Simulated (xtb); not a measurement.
xtb input (GFN1-xTB):

```bash
xtb mol.xyz --gfn 1 --sp --chrg 0 --uhf 1
```
mol.xyz:
```
19

C      2.55642617     0.04130018    -0.64730132
C      1.13546193     0.45725321    -0.76755704
C      0.05668055    -0.18055245     0.04378963
C      0.17053696     0.22017918     1.52980535
C     -1.33051595     0.13869590    -0.53193345
C     -2.48436442    -0.60721000     0.13243711
H      3.04991275     0.48602525     0.23097054
H      3.14233795     0.34297366    -1.51773699
H      2.64716327    -1.04357288    -0.53321122
H      0.90558156     1.37961327    -1.29036282
H      0.19873043    -1.27042574    -0.00229357
H      1.16658813     0.00200929     1.91710144
H     -0.54972898    -0.32020995     2.14605454
H     -0.01105129     1.29104900     1.65046120
H     -1.31837314    -0.09614802    -1.59988878
H     -1.49899303     1.21880560    -0.45821248
H     -2.32405443    -1.68791178     0.09745324
H     -2.60589302    -0.32394877     1.17893700
H     -3.42757156    -0.39625512    -0.37471389
```

End of the output:

```
 ---------------------------------------------------------------------------
     1   6 C    3.997 --     2 C    1.076     8 H    0.978     9 H    0.976
                             7 H    0.946
     2   6 C    3.285 --     1 C    1.076     3 C    1.055    10 H    0.980
     3   6 C    3.994 --     2 C    1.055     5 C    0.991     4 C    0.964
                            11 H    0.958
     4   6 C    3.994 --    14 H    0.988    12 H    0.986    13 H    0.983
                             3 C    0.964
     5   6 C    3.997 --     6 C    1.017     3 C    0.991    16 H    0.979
                            15 H    0.979
     6   6 C    3.997 --     5 C    1.017    17 H    0.987    19 H    0.986
                            18 H    0.985
     7   1 H    1.007 --     1 C    0.946
     8   1 H    1.009 --     1 C    0.978
     9   1 H    1.007 --     1 C    0.976
    10   1 H    1.001 --     2 C    0.980
    11   1 H    1.009 --     3 C    0.958
    12   1 H    1.007 --     4 C    0.986
    13   1 H    1.007 --     4 C    0.983
    14   1 H    1.007 --     4 C    0.988
    15   1 H    1.010 --     5 C    0.979
    16   1 H    1.006 --     5 C    0.979
    17   1 H    1.004 --     6 C    0.987
    18   1 H    1.007 --     6 C    0.985
    19   1 H    1.005 --     6 C    0.986
 ---------------------------------------------------------------------------

Topologies differ in total number of bonds
Writing topology from bond orders to xtbtopo.mol

 dipole moment from electron density (au)
     X       Y       Z
   0.0886  -0.0438   0.1403  total (Debye):    0.436

           -------------------------------------------------
          | TOTAL ENERGY              -19.639217370375 Eh   |
          | GRADIENT NORM               0.016723726134 Eh/α |
          | HOMO-LUMO GAP               5.317568466135 eV   |
           -------------------------------------------------

------------------------------------------------------------------------
Note: The following floating-point exceptions are signalling: IEEE_DENORMAL
normal termination of xtb
------------------------------------------------------------------------
 total:
 SCF:
```
